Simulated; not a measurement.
Reactions of C5H2BF7O3 (`O[B-]1(F)OC(C(F)(F)F)=CC(C(F)(F)F)=[O+]1`).

Gas-phase electronic energies from the program, PBE0-D4/def2-TZVP geometries. CCSD(T)/CBS is the MP2 limit (def2-TZVPP, def2-QZVPP) plus CCSD(T) − MP2 in def2-TZVPP, frozen cores. This one scheme is used for every species. Elements past krypton have def2 core potentials. For Ga, Sn outer-core shells are correlated without core-valence functions, which leaves a few kJ/mol of doubt a bond. Scalar relativity is left out up to krypton. Each species was taken in one conformer, which may not be the lowest.

Problem. Order these by ΔE at CCSD(T)/CBS, lowest first. (Estimate.)
A. `O[B-]1(F)OC(C(F)(F)F)=CC(C(F)(F)F)=[O+]1` + CH₄ → `C[B-]1(O)OC(C(F)(F)F)=CC(C(F)(F)F)=[O+]1` + H–F
B. `O[B-]1(F)OC(C(F)(F)F)=CC(C(F)(F)F)=[O+]1` + `CC(C)CCl` → `F[B-]1(Cl)OC(C(F)(F)F)=CC(C(F)(F)F)=[O+]1` + `CC(C)CO`
C. `O[B-]1(F)OC(C(F)(F)F)=CC(C(F)(F)F)=[O+]1` + `[OH][Al]([OH])[F]` → `[OH][Al-]1([F])[O]C(C(F)(F)F)=CC(C(F)(F)F)=[O+]1` + `OB(O)F`
D. `O[B-]1(F)OC(C(F)(F)F)=CC(C(F)(F)F)=[O+]1` + `CB(Cl)O[SiH3]` → `OB(F)O[SiH3]` + `C[B-]1(Cl)OC(C(F)(F)F)=CC(C(F)(F)F)=[O+]1`
E. `O[B-]1(F)OC(C(F)(F)F)=CC(C(F)(F)F)=[O+]1` + `[F][Ga]([F])[Cl]` → `OB(F)F` + `FC(F)(F)C1=CC(C(F)(F)F)=[O+][Ga-]([F])([Cl])[O]1`
F. `O[B-]1(F)OC(C(F)(F)F)=CC(C(F)(F)F)=[O+]1` + `[OH][Sn][Cl]` → `FC(F)(F)C1=CC(C(F)(F)F)=[O+][Sn-]([Cl])[O]1` + `OB(O)F`

Solution. C (-1.47 eV), E (-1.24 eV), F (-1.15 eV), D (-0.22 eV), B (+0.60 eV), A (+1.53 eV).

Largest T1 diagnostic: 0.017, for `[OH][Sn][Cl]`.

Wall-clock times of runs on species here (2 to 21 atoms): PBE0-D4/def2-TZVPP single point (18 runs), 0.15 to 18 s each on 2 to 11 threads, plus one NVIDIA H100 GPU for 7 of the runs; CCSD(T)/def2-TZVPP single point (18 runs), 0.25 s to 6.7 min each on 2 to 11 threads, plus one NVIDIA H100 GPU for 8 of the runs. They ran on various AMD EPYC, Arm Neoverse and Intel Xeon processors (where recorded). Some hosts and some GPUs were shared, so the times are rough. The program was a development build.
